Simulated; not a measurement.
`[CH3][AlH][CH]=O` + NH₃ → `[NH2][AlH][CH]=O` + CH₄  (ligand exchange at the Al–C bond)

Gas-phase electronic energies from the program, PBE0-D4/def2-TZVP geometries. CBS: MP2 limit from def2 TZ/QZ plus the TZ coupled-cluster correction, frozen cores. This one scheme is used for every species. DFT in def2-TZVPP. B3LYP here is the variant with VWN-RPA as its local correlation; programs differ in this. Each species was taken in one conformer, which may not be the lowest.

| level | ΔE (kJ/mol) | difference from CCSD(T)/CBS |
| --- | --- | --- |
| LDA (SPW92) | -106.7 | -0.4 |
| revPBE-D4 | -103.2 | 3.1 |
| BLYP-D4 | -111.4 | -5.1 |
| r2SCAN-D4 | -110.2 | -3.9 |
| B97M-V | -109.0 | -2.7 |
| PBE0-D4 | -102.6 | 3.7 |
| PBE | -103.1 | 3.2 |
| PBE0 | -102.6 | 3.7 |
| B3LYP | -110.2 | -3.9 |
| r2SCAN0 | -108.4 | -2.1 |
| CAM-B3LYP | -111.8 | -5.5 |
| LC-ωPBE | -104.7 | 1.6 |
| MP2/def2-SVP | -117.4 | -11.1 |
| HF/def2-TZVPP | -112.1 | -5.8 |
| SCS-MP2/def2-QZVPP | -110.3 | -4.0 |
| MP2/CBS(def2) | -108.7 | -2.4 |
| CCSD(T)/CBS | -106.3 | 0 |

Largest T1 diagnostic among the species: 0.015.

Leaving LDA and LC-ωPBE aside and taking each functional with its dispersion term where it has one, the values, not all of them listed here, spread over 9.4 kJ/mol, from CAM-B3LYP-D4 to HSE06-D4. LDA lies −3.6 kJ/mol from PBE without D4. At CCSD(T), def2-SVP lies −9.3 kJ/mol from the extrapolated value and def2-TZVPP −1.0 kJ/mol.

CCSD(T)/CBS has its own doubt, a few kJ/mol and more with outer-core shells, so smaller differences from it don't rank the levels.

Wall-clock times of runs on species here (4 to 9 atoms): BLYP-D4/def2-TZVPP single point (4 runs), 0.25 to 2.2 s each; CAM-B3LYP-D4/def2-TZVPP single point (4 runs), 0.35 to 3.3 s each; B97M-V/def2-TZVPP single point (4 runs), 1 to 10 s each; PBE0-D4/def2-TZVP vibrational analysis (4 runs), 1.7 s to 2.2 min each. They ran on 2 threads of AMD EPYC 7R13 or Arm Neoverse V1 (where recorded). Some hosts were shared, so the times are rough. The program was a development build.
